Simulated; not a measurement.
Values are calculated unless marked as measured or tabulated.
Problem. These are the eigenvalues of the occupied orbitals of an atom or ion with whole-number occupations (hartree). Code: a radial shooting solver on a logarithmic mesh with Libxc functionals. Model: Dirac Kohn-Sham, LDA (Slater exchange, Perdew-Wang correlation), spin-unpolarised, spherical densities, finite nucleus; Fermi nuclear charge, rms radius of each element as measured or else 0.836 A^(1/3) + 0.57 fm.

| orbital | eigenvalue |
|---|---|
| 1s1/2 | -3714.066 |
| 2s1/2 | -680.0975 |
| 2p1/2 | -655.2831 |
| 2p3/2 | -548.4988 |
| 3s1/2 | -168.8300 |
| 3p1/2 | -157.4365 |
| 3p3/2 | -133.2116 |
| 3d3/2 | -114.5519 |
| 3d5/2 | -109.4987 |
| 4s1/2 | -41.91763 |
| 4p1/2 | -36.85798 |
| 4p3/2 | -30.71947 |
| 4d3/2 | -22.48881 |
| 4d5/2 | -21.34611 |
| 4f5/2 | -10.57384 |
| 4f7/2 | -10.29351 |
| 5s1/2 | -9.57241 |
| 5p1/2 | -7.70412 |
| 5p3/2 | -6.37564 |
| 5d3/2 | -3.66675 |
| 5d5/2 | -3.48098 |
| 6s1/2 | -2.40942 |
| 6p1/2 | -1.89575 |
| 6p3/2 | -1.67534 |

Which element is it, and in what charge state? The configuration may be excited. Open shells, if any, fill j = l - 1/2 first.

Solution. Z = 87, francium, charge +4: Fr4+ in [Hg] 6p3. The list shows which subshells hold electrons but not how many an open one holds; the 1s level, -3714.1 hartree, gives Z - s = 86.2 by -(Z - s)^2/2, which with screening and relativity narrows Z to a few neighbours, and the depths of the outer levels then fix element, charge and occupations together.

Time and hardware: the calculation behind this took 0.22 s of wall time on one thread (processor not recorded).
